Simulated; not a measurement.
All-electron atom: Th4+ in [Rn] (the NIST ground configuration).

All-electron calculation, Dirac Kohn-Sham, PBE, spin-unpolarised, spherical densities, finite nucleus; Fermi nuclear charge, rms radius 5.7848 fm. Program: a radial shooting solver on a logarithmic mesh with Libxc functionals.

Energy parts (eV):
total: -721638.68
kinetic: 872657.34
electron-nucleus: -1849072.67
Hartree: 267248.97
exchange-correlation: -12472.32

Orbitals (lengths in bohr, moments of r in powers of bohr; r(max) is where P^2 peaks):
[
 {"orbital": "1s1/2", "occ.": "2", "eigenvalue (eV)": "-109697.7", "r(max)": "0.008453", "small-component weight": "1.21e-01"},
 {"orbital": "2s1/2", "occ.": "2", "eigenvalue (eV)": "-20348.69", "r(max)": "0.05021", "small-component weight": "2.84e-02"},
 {"orbital": "2p1/2", "occ.": "2", "eigenvalue (eV)": "-19626.69", "r(max)": "0.03602", "small-component weight": "2.85e-02"},
 {"orbital": "2p3/2", "occ.": "4", "eigenvalue (eV)": "-16194.14", "r(max)": "0.04469", "small-component weight": "2.43e-02"},
 {"orbital": "3s1/2", "occ.": "2", "eigenvalue (eV)": "-5124.115", "r(max)": "0.1416", "small-component weight": "9.71e-03"},
 {"orbital": "3p1/2", "occ.": "2", "eigenvalue (eV)": "-4792.053", "r(max)": "0.1312", "small-component weight": "9.67e-03"},
 {"orbital": "3p3/2", "occ.": "4", "eigenvalue (eV)": "-4005.911", "r(max)": "0.1484", "small-component weight": "8.44e-03"},
 {"orbital": "3d3/2", "occ.": "4", "eigenvalue (eV)": "-3469.048", "r(max)": "0.1144", "small-component weight": "8.33e-03"},
 {"orbital": "3d5/2", "occ.": "6", "eigenvalue (eV)": "-3307.688", "r(max)": "0.1190", "small-component weight": "8.02e-03"},
 {"orbital": "4s1/2", "occ.": "2", "eigenvalue (eV)": "-1312.932", "r(max)": "0.3156", "small-component weight": "3.49e-03"},
 {"orbital": "4p1/2", "occ.": "2", "eigenvalue (eV)": "-1163.585", "r(max)": "0.3116", "small-component weight": "3.39e-03"},
 {"orbital": "4p3/2", "occ.": "4", "eigenvalue (eV)": "-960.9782", "r(max)": "0.3455", "small-component weight": "2.92e-03"},
 {"orbital": "4d3/2", "occ.": "4", "eigenvalue (eV)": "-720.0565", "r(max)": "0.3337", "small-component weight": "2.71e-03"},
 {"orbital": "4d5/2", "occ.": "6", "eigenvalue (eV)": "-682.5693", "r(max)": "0.3436", "small-component weight": "2.59e-03"},
 {"orbital": "4f5/2", "occ.": "6", "eigenvalue (eV)": "-366.6012", "r(max)": "0.2942", "small-component weight": "2.25e-03"},
 {"orbital": "4f7/2", "occ.": "8", "eigenvalue (eV)": "-357.0435", "r(max)": "0.2985", "small-component weight": "2.20e-03"},
 {"orbital": "5s1/2", "occ.": "2", "eigenvalue (eV)": "-314.7780", "r(max)": "0.6611", "small-component weight": "1.09e-03"},
 {"orbital": "5p1/2", "occ.": "2", "eigenvalue (eV)": "-257.7974", "r(max)": "0.6820", "small-component weight": "9.99e-04"},
 {"orbital": "5p3/2", "occ.": "4", "eigenvalue (eV)": "-211.3503", "r(max)": "0.7536", "small-component weight": "8.42e-04"},
 {"orbital": "5d3/2", "occ.": "4", "eigenvalue (eV)": "-127.5926", "r(max)": "0.8211", "small-component weight": "6.57e-04"},
 {"orbital": "5d5/2", "occ.": "6", "eigenvalue (eV)": "-120.7400", "r(max)": "0.8449", "small-component weight": "6.23e-04"},
 {"orbital": "6s1/2", "occ.": "2", "eigenvalue (eV)": "-77.9990", "r(max)": "1.411", "small-component weight": "2.74e-04"},
 {"orbital": "6p1/2", "occ.": "2", "eigenvalue (eV)": "-61.1779", "r(max)": "1.536", "small-component weight": "2.25e-04"},
 {"orbital": "6p3/2", "occ.": "4", "eigenvalue (eV)": "-52.7658", "r(max)": "1.708", "small-component weight": "1.85e-04"}
]

The highest occupied level is 6p3/2 at -52.766 eV. Summed over all electrons, <r^2> = 47.37 bohr^2, which gives a Langevin (diamagnetic) susceptibility term of -37.5 x 10^-6 cm^3/mol. The electron density at the nucleus is 5.217e+06 e/bohr^3.

Cost: the calculation behind this took 0.18 s (wall time) on one thread (processor not recorded).
